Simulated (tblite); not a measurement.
C6H7N2 (charge -1).
Structure used (GFN2-xTB), in Å, numbered top down from 1:
```xyz
15
C6H7N2 angstrom
C     -0.999   -0.736    1.012
C     -0.139   -0.468   -0.231
C     -0.941    0.354   -1.249
C      1.146    0.239    0.143
C      1.096    1.474    0.736
N      1.027    2.524    1.238
C      2.351   -0.357   -0.112
N      3.363   -0.890   -0.342
H     -0.450   -1.352    1.723
H     -1.245    0.208    1.498
H     -1.928   -1.249    0.751
H      0.122   -1.433   -0.690
H     -1.186    1.327   -0.824
H     -1.869   -0.152   -1.526
H     -0.351    0.517   -2.150
```

Calculated harmonic vibrations of the isolated species, GFN2-xTB (tblite), most abundant isotopes, no scaling. The method is semi-empirical: single wavenumbers can be off by several per cent or more. One conformer, not necessarily the lowest.

Harmonic wavenumbers (cm⁻¹): 31.1, 123.4, 128.1, 141.9, 212.1, 241.6, 326.4, 359.9, 414.6, 442.5, 480.2, 523.3, 588.7, 708.6, 918.7, 937.1, 968.9, 1064.8, 1117.3, 1155.5, 1222.3, 1296.1, 1315.8, 1388.5, 1394.5, 1408.0, 1501.5, 1506.8, 1508.8, 1517.1, 2272.3, 2317.5, 2876.9, 2950.7, 2959.1, 3005.6, 3010.7, 3016.1, 3018.1.

A = 2373, B = 1741, C = 1276 MHz; mass 107.061 u (most abundant isotopes); point group Cs, symmetry number 1.

Q: What is the zero-point energy?

A: ½Σν̃ = 25186 cm⁻¹ = 301.29 kJ/mol.

Q: Give the ideal-gas entropy at 200 K and 1 bar in the rigid-rotor, harmonic-oscillator model (classical rotation).

A: Translation 158.84, rotation 114.27, vibration 70.37: S = 343.5 J/(mol K).

Q: And Cp and H(200 K) − H(0)?

A: Cp = 108.32 J/(mol K), of which vibrations give 75.06 (their classical limit is 39 R = 324.3); H(200 K) − H(0) = 14.27 kJ/mol without the zero-point energy, 7.62 from vibrations.

Q: How do the functions run with temperature in this model?

A: 
```tsv
T (K)	S (J/(mol K))	Cp (J/(mol K))	H − H(0) (kJ/mol)	G − H(0) (kJ/mol)	ln q(vib)
50	239.6	50.8	2.04	-9.94	0.60
100	281.6	72.6	5.14	-23.02	1.62
298.15	392.3	137.7	26.36	-90.60	6.10
373.15	425.5	158.8	37.48	-121.28	7.75
500	476.5	190.8	59.72	-178.55	10.44
750	563.5	238.3	113.74	-308.89	15.40
1000	636.8	270.5	177.59	-459.17	19.94
```

q(vib) and H(0) count from the zero-point level.

Q: Which modes carry the vibrational entropy at 200 K?

A: 31.1 cm⁻¹: 20.78; 123.4 cm⁻¹: 9.57; 128.1 cm⁻¹: 9.28; 141.9 cm⁻¹: 8.50; 212.1 cm⁻¹: 5.56; 241.6 cm⁻¹: 4.69 J/(mol K); the other 33 give 11.99 together.

Hindered rotation and anharmonicity are outside this model. Other conformers, if any are populated, would add a mixing term that is left out.

Run on Arm Neoverse N1, one thread (shared host). This covers the Hessian and the dipole derivatives.
